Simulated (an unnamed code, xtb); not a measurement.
C2H7AlClN: which of two structures lies lower

We compare a, `[CH3][Al]([Cl])[CH2]N`, a singlet, with b, a singlet given by its coordinates. Both are isolated molecules in the gas phase, relaxed with PBE0-D3(BJ)/def2-SVP; the shapes shown needn't be the lowest conformers.

a (Å):

```xyz
12

C    -1.4346   -2.0681    0.1777
C     0.0537    1.0374   -0.1717
Al    0.0404   -0.9261   -0.3885
Cl    1.7176   -1.8642   -1.2910
N    -1.1203    1.6508    0.4623
H    -2.2460   -1.5036    0.6638
H    -1.8666   -2.6050   -0.6836
H    -1.0880   -2.8412    0.8837
H     0.9576    1.3378    0.3905
H     0.2131    1.5132   -1.1574
H    -1.9684    1.4362   -0.0585
H    -1.2677    1.2732    1.3963
```

b (Å):

```xyz
12

C     1.5768    0.5560   -0.1153
C    -1.1002   -0.3407    1.7832
Al   -0.3309    0.1929    0.0508
Cl   -0.4996   -2.0696    1.6438
N    -1.4359    0.2884   -1.3349
H     1.9287    0.5142   -1.1582
H     2.1590   -0.1765    0.4669
H     1.8298    1.5553    0.2776
H    -2.4375    0.1364   -1.2993
H    -1.1449    0.4122   -2.2982
H    -0.6677    0.0639    2.7084
H    -2.1920   -0.3966    1.8916
```

Close contacts (Å): C1–Al3 1.95, C2–Al3 1.97, C2–Cl4 1.84, Al3–Cl4 2.77, Al3–N5 1.77, C1–H6 1.10, C1–H7 1.10, C1–H8 1.10, C2–H11 1.10, C2–H12 1.10, N5–H9 1.01, N5–H10 1.01.

Which of the two would you expect CCSD(T)/def2-SVP + ΔMP2/def2-TZVPP electronic energies to favour?

Structure a; the calculation gives E(b) − E(a) = +8.0 kcal/mol.

The same difference at several levels:

```
                             level              geometry  E(b) − E(a) (kcal/mol)  departure from the last row (kcal/mol)  job, with rough time for the two
              PBE0-D3(BJ)/def2-SVP  PBE0-D3(BJ)/def2-SVP                     +12.9                                    +4.9             optimisation, 2.8 min
                       HF/def2-SVP  PBE0-D3(BJ)/def2-SVP                     +13.8                                    +5.8           part of the CCSD(T) run
                      MP2/def2-SVP  PBE0-D3(BJ)/def2-SVP                     +11.9                                    +3.9           part of the CCSD(T) run
                  CCSD(T)/def2-SVP  PBE0-D3(BJ)/def2-SVP                     +11.8                                    +3.8                      single point
CCSD(T)/def2-SVP + ΔMP2/def2-TZVPP  PBE0-D3(BJ)/def2-SVP                      +8.0                                                        single point, 74 s
```

The levels shown agree on the order. The largest departure from CCSD(T)/def2-SVP + ΔMP2/def2-TZVPP is that of HF/def2-SVP, 5.8 kcal/mol. Levels run at GFN2-xTB geometries aren't shown. The last row adds to CCSD(T) the change of the MP2 difference between the two basis sets, here −3.8 kcal/mol, a large step that makes the value less sure.

With thermal terms from frequencies at re-optimised GFN2-xTB minima (ideal gas, soft modes damped towards free rotors, one conformer each, 298.15 K, 1 atm): on the last row, ΔE + ΔZPE = +6.3, ΔH = +6.4, ΔG = +6.7 kcal/mol.

The correlated steps freeze 13 core orbitals. Programs: unnamed code, xtb 6.7.1; the last row on 2 threads of AMD EPYC (Zen 3) on a shared host.

Wall time of the runs with 12 atoms in the input: unnamed code (10 runs), 0.45 s to 2.3 min each. They ran on 2 threads of AMD EPYC (Zen 3). The times give a sense of scale. The machines were shared with other jobs. The unnamed code was a development build.
